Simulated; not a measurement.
Geometry (Å), basis aug-cc-pVDZ:
```xyz
12

C      2.04205    -0.33396     0.55619
C      1.17313    -0.22762    -0.44906
C      0.12428     0.70980    -0.59109
C     -1.19655     0.59409    -0.26518
C     -1.75609    -0.62622     0.40701
H      2.83212    -1.09086     0.57178
H      2.03871     0.31574     1.45018
H      0.39751     1.61405    -1.14553
H     -1.89220     1.36722    -0.57785
H     -1.70606    -0.59965     1.50588
H     -2.80945    -0.79165     0.14538
H     -1.18152    -1.51131     0.10289
```

Output of a run of the program:

```
WARN dft: RAYON_NUM_THREADS=4 ignored (pool sized by the plan → 4); use --threads N
Functional definition: HF
integrals: 0.72 GiB planned
1781 factors; integrals over basis functions are off by at most 7.4e-4 eV
mean field: 0.86 GiB planned
mean field evaluation 1: about -5257.2315 eV, gradient 3.0e1 eV
mean field evaluation 2: about -5257.2357 eV, gradient 3.0e1 eV
mean field evaluation 4: about -5260.4132 eV, gradient 4.6e0 eV
mean field evaluation 8: about -5260.4944 eV, gradient 1.2e-1 eV
mean field evaluation 16: about -5260.4838 eV, gradient 1.2e0 eV
mean field evaluation 32: about -5256.4551 eV, gradient 1.2e1 eV
mean field -5260.49453324 eV, -193.3196084054 hartree, gradient 1.7e-6 eV, S^2 0.000000; 0 other end points of the search recorded, 0 dependent functions left out
5 core orbitals not correlated
reference -5260.49453324 eV, -193.3196084054 hartree; 14, 14 occupied and 159, 159 virtual orbitals, 1781 factors
densities: 4.46 GiB planned
second order -19.67275451 eV of doubles, -0.00000000 eV of singles
coupled cluster: 2.26 GiB planned
cycle   1  -20.26133878 eV  change   -5.9e-1 eV  update   1.2e-1
cycle   2  -20.83025917 eV  change   -5.7e-1 eV  update   3.7e-2
cycle   3  -20.98077843 eV  change   -1.5e-1 eV  update   2.3e-2
cycle   4  -20.98074903 eV  change    2.9e-5 eV  update   8.3e-3
cycle   5  -20.97664782 eV  change    4.1e-3 eV  update   5.6e-3
cycle   6  -20.97742472 eV  change   -7.8e-4 eV  update   2.6e-3
cycle   7  -20.97697564 eV  change    4.5e-4 eV  update   1.5e-3
cycle   8  -20.97669263 eV  change    2.8e-4 eV  update   8.4e-4
cycle   9  -20.97687862 eV  change   -1.9e-4 eV  update   4.4e-4
cycle  10  -20.97712259 eV  change   -2.4e-4 eV  update   2.3e-4
cycle  11  -20.97689221 eV  change    2.3e-4 eV  update   1.2e-4
cycle  12  -20.97694993 eV  change   -5.8e-5 eV  update   5.9e-5
cycle  13  -20.97695053 eV  change   -6.0e-7 eV  update   2.9e-5
cycle  14  -20.97695309 eV  change   -2.6e-6 eV  update   1.4e-5
cycle  15  -20.97696619 eV  change   -1.3e-5 eV  update   7.0e-6
cycle  16  -20.97696995 eV  change   -3.8e-6 eV  update   3.4e-6
cycle  17  -20.97696969 eV  change    2.6e-7 eV  update   1.8e-6
perturbative correction -0.93452849 eV, -0.0343432885 hartree
the calculation of the forces begins
Total energy: -5282.40603142 eV, -194.1248411112 hartree
Atom 0 at     2.042052    -0.333962     0.556188 Å, force     0.856773    -0.149027     0.957437 eV/Å
Atom 1 at     1.173128    -0.227625    -0.449057 Å, force    -0.302618    -0.771910    -1.247256 eV/Å
Atom 2 at     0.124281     0.709800    -0.591085 Å, force     0.267822     0.606549    -0.183444 eV/Å
Atom 3 at    -1.196553     0.594087    -0.265176 Å, force    -0.651102    -0.015878     0.256540 eV/Å
Atom 4 at    -1.756094    -0.626223     0.407010 Å, force    -0.043080    -0.123511     0.146863 eV/Å
Atom 5 at     2.832120    -1.090863     0.571780 Å, force     0.283148    -0.269567    -0.002890 eV/Å
Atom 6 at     2.038709     0.315741     1.450176 Å, force    -0.046410     0.330101     0.383026 eV/Å
Atom 7 at     0.397508     1.614053    -1.145532 Å, force     0.104044     0.389992    -0.241085 eV/Å
Atom 8 at    -1.892203     1.367218    -0.577853 Å, force    -0.323237     0.388247    -0.155234 eV/Å
Atom 9 at    -1.706057    -0.599652     1.505880 Å, force     0.034196     0.048492     0.378363 eV/Å
Atom 10 at    -2.809447    -0.791650     0.145375 Å, force    -0.431907    -0.058186    -0.129833 eV/Å
Atom 11 at    -1.181516    -1.511309     0.102895 Å, force     0.252372    -0.375301    -0.162488 eV/Å
Dipole moment:    -0.655832     0.164789     0.302398 e Å
```

### Question
Write an input that produces this run.

### Answer
This is not unique; one that fits is 
Input:
```yaml
crystal:
  periodic: [false, false, false]
  atoms:
    - {symbol: C, position_ang: [2.04205177, -0.33396203, 0.55618850]}
    - {symbol: C, position_ang: [1.17312820, -0.22762496, -0.44905678]}
    - {symbol: C, position_ang: [0.12428123, 0.70980036, -0.59108509]}
    - {symbol: C, position_ang: [-1.19655319, 0.59408667, -0.26517638]}
    - {symbol: C, position_ang: [-1.75609379, -0.62622332, 0.40700973]}
    - {symbol: H, position_ang: [2.83212017, -1.09086277, 0.57177971]}
    - {symbol: H, position_ang: [2.03870921, 0.31574137, 1.45017553]}
    - {symbol: H, position_ang: [0.39750806, 1.61405311, -1.14553169]}
    - {symbol: H, position_ang: [-1.89220269, 1.36721785, -0.57785336]}
    - {symbol: H, position_ang: [-1.70605695, -0.59965150, 1.50588007]}
    - {symbol: H, position_ang: [-2.80944667, -0.79164950, 0.14537531]}
    - {symbol: H, position_ang: [-1.18151645, -1.51130906, 0.10289457]}
basis:
  gaussian:
    orbitals: aug-cc-pVDZ
total_charge: -1
magnetization: {spin_polarized: false}
correlation: {method: ccsd_t, electrons: outside_noble_gas}
output: {forces: true}
```
